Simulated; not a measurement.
Reactions of Cl2FH3Si2, SMILES `F[Si]([SiH3])(Cl)Cl`.

Isolated molecules relaxed with PBE0-D4/def2-TZVP; ΔE leaves out vibrations. CCSD(T)/CBS is the MP2 limit (def2-TZVPP, def2-QZVPP) plus CCSD(T) − MP2 in def2-TZVPP, frozen cores. This one scheme is used for every species. Functionals use def2-TZVPP. Each species was taken in one conformer, which may not be the lowest.

| reaction | PBE0-D4 (kJ/mol) |
| --- | --- |
| `F[Si]([SiH3])(Cl)Cl` + `CBCF` → `CB([SiH3])CF` + `F[SiH](Cl)Cl` | 17 |
| `F[Si]([SiH3])(Cl)Cl` + CH₃OH → `CO[Si]([SiH3])(Cl)Cl` + H–F | 25 |
| `F[Si]([SiH3])(Cl)Cl` → `F[SiH2][SiH](Cl)Cl` | 28 |
| `F[Si]([SiH3])(Cl)Cl` + CH₃OH → `CO[Si](F)(Cl)Cl` + SiH₄ | -102 |
| `F[Si]([SiH3])(Cl)Cl` + `C#CBN=C` → `C#C[Si](F)(Cl)Cl` + `C=NB[SiH3]` | 16 |
| `F[Si]([SiH3])(Cl)Cl` + `CS[SiH](O)O` → `CS[Si](F)(Cl)Cl` + `O[SiH](O)[SiH3]` | 14 |
| `F[Si]([SiH3])(Cl)Cl` + `C=C[Si](N)(O)Cl` → `C=C[Si](N)(Cl)O[SiH3]` + `F[SiH](Cl)Cl` | -91 |
| `F[Si]([SiH3])(Cl)Cl` + `BN[SiH3]` → `BN([SiH3])[SiH3]` + `F[SiH](Cl)Cl` | -26 |
| `F[Si]([SiH3])(Cl)Cl` → `F[Si]Cl` + `[SiH3]Cl` | 168 |
| `F[Si]([SiH3])(Cl)Cl` + `NC(O)(O)F` → `OC(O)(F)N[SiH3]` + `F[SiH](Cl)Cl` | -27 |

Give the CCSD(T)/CBS values in the same order. (An estimate is asked.)

The program gave: 13, 23, 26, -118, 10, 15, -110, -42, 153, -43 kJ/mol.

Largest T1 diagnostic: 0.017, for `C=NB[SiH3]`.

Wall-clock times of runs on species here: PBE0-D4/def2-TZVP vibrational analysis (18 runs), 1.2 s to 3.9 min each. They ran on 2 to 4 threads of various AMD EPYC, Arm Neoverse and Intel Xeon processors (where recorded), plus one NVIDIA H100 GPU for one of the runs. Some shared hosts and GPUs; development build.
